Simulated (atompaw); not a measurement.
## chlorine PAW (atompaw): all-electron and pseudo phase curves

- Element: chlorine
- Generator: atompaw 4.2.0.5
- Type: PAW
- Functional: PBE
- Relativity: scalar-relativistic
- Frozen core: [Ne]
- Valence charge: 7
- Reference configuration: 3s2 3p5
- Partial waves: 3s (bound): rc 1.45 bohr; 3s channel at 2.25 Ry: rc 1.05 bohr; 3p (bound): rc 1.45 bohr; 3p channel at 2.8 Ry: rc 1.45 bohr
- Local potential: bessel scheme, radius 1.20 bohr
- Core correction: smooth core density matched at 1.45 bohr
- Augmentation charge: sinc compensation charge, radius 1.10 bohr; PAW radius 1.45 bohr; waves and projectors: custom polynom vanderbiltortho

The phase is arctan(r·u′/u) with u = r·R(r), unwrapped; energies in Ry, scanned from -4 to 5 Ry. A pole is an energy at which the radial function vanishes at the test radius. The pseudo phase is shifted by a multiple of π to meet the all-electron one at the reference energy, and phase errors are pseudo minus all-electron; the curves can meet again beyond the range given. Levels narrower than the energy grid can be missing from the lists of poles.

**Question.** For each channel, where are the poles, and over which energies does the pseudopotential scatter like the atom?

**Answer.**

| channel | radius (bohr) | reference energy (Ry) | poles, all-electron | poles, pseudo | unbroken range about the reference energy with phases within 0.05 rad | phase error 1 Ry above the reference energy (rad) |
| --- | --- | --- | --- | --- | --- | --- |
| s | 1.45 | -1.52 | 3.92 | 3.91 | the whole range | -0.000 |
| p | 1.45 | -0.63 | none | none | the whole range | -0.000 |

Phases in the s channel:

| E (Ry) | all-electron | pseudo |
| --- | --- | --- |
| -4.00 | 0.928 | 0.927 |
| -3.76 | 0.875 | 0.875 |
| -3.52 | 0.812 | 0.811 |
| -3.28 | 0.735 | 0.735 |
| -3.04 | 0.641 | 0.641 |
| -2.80 | 0.527 | 0.526 |
| -2.56 | 0.387 | 0.386 |
| -2.32 | 0.219 | 0.219 |
| -2.08 | 0.028 | 0.028 |
| -1.84 | -0.178 | -0.178 |
| -1.60 | -0.382 | -0.382 |
| -1.36 | -0.568 | -0.568 |
| -1.12 | -0.729 | -0.729 |
| -0.88 | -0.863 | -0.863 |
| -0.64 | -0.973 | -0.973 |
| -0.40 | -1.063 | -1.063 |
| -0.16 | -1.137 | -1.137 |
| 0.08 | -1.198 | -1.198 |
| 0.32 | -1.249 | -1.249 |
| 0.56 | -1.292 | -1.292 |
| 0.80 | -1.330 | -1.330 |
| 1.04 | -1.362 | -1.362 |
| 1.28 | -1.391 | -1.391 |
| 1.52 | -1.416 | -1.416 |
| 1.76 | -1.438 | -1.438 |
| 2.00 | -1.458 | -1.458 |
| 2.24 | -1.476 | -1.476 |
| 2.48 | -1.493 | -1.493 |
| 2.72 | -1.508 | -1.508 |
| 2.96 | -1.523 | -1.523 |
| 3.20 | -1.536 | -1.536 |
| 3.44 | -1.548 | -1.548 |
| 3.68 | -1.560 | -1.560 |
| 3.92 | -1.571 | -1.571 |
| 4.16 | -1.581 | -1.582 |
| 4.40 | -1.591 | -1.592 |
| 4.64 | -1.601 | -1.602 |
| 4.88 | -1.611 | -1.612 |

Timing: the atompaw run behind this took 1.5 s of wall time on one thread (processor not recorded).
